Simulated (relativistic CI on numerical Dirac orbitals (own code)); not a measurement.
Cf XVIII: q coefficients and field-shift factors

Method of calculation: Dirac-Coulomb-Breit CI, orbitals from a KLI potential per configuration, derivatives by finite differences, unscaled Slater integrals, QED left out (own radial code, finite nucleus).

Configuration list (outside the closed core [Xe] 4f14 5d10): 5f6s², 6s²6p, 5f³, 5f6s6p, 5f²6s, 5f6p², 6s6p², 5f²6p. Levels of other configurations are missing.

With x = (α/α₀)² − 1 an excitation energy changes as ω = ω₀ + qx; K = 2q/ω₀ is the relative enhancement. Terms are leading LS components, so labels can repeat. The field-shift factor is F = δν/δ⟨r²⟩ for the transition from the lowest level.

Lowest level 5f6s² ²F°5/2.

```tsv
Level	ω₀ (cm⁻¹)	q (cm⁻¹)	F (GHz/fm²)
5f6s² ²F°7/2	20055.8	15850	8.35
6s²6p ²P°1/2	22426.2	-451600	367
5f²6s ⁴H7/2	196037.4	493700	-1880
5f²6s ⁴H9/2	202158.7	497000	-1880
5f6s6p ⁴G5/2	204732.6	214400	-1680
5f²6s ⁴F3/2	204784.0	458300	-1850
5f²6s ⁴F5/2	213370.0	309500	-1750
5f²6s ⁴H11/2	215995.2	512500	-1870
5f²6s ⁴F7/2	217370.3	382700	-1790
5f²6s ⁴F9/2	219308.8	482000	-1860
5f²6s ⁴F7/2	228114.0	357000	-1800
5f²6s ⁴H13/2	228272.9	520900	-1870
5f²6s ²H9/2	229241.1	513500	-1900
```

At this charge transitions that keep the count of f electrons are usually good to a few per cent. Terms inside the open d or f shell come out 10 to 20 % too wide with unscaled integrals. Levels that differ in their count of f electrons can be misplaced by several ten thousand cm⁻¹, since the correlation energy of f electrons is missing or only estimated; rates across such gaps can be off by orders of magnitude.

Q: Which transition from the lowest level has the largest |K|?

A: 6s²6p ²P°1/2 at 22426.2 cm⁻¹, K = -40.3.
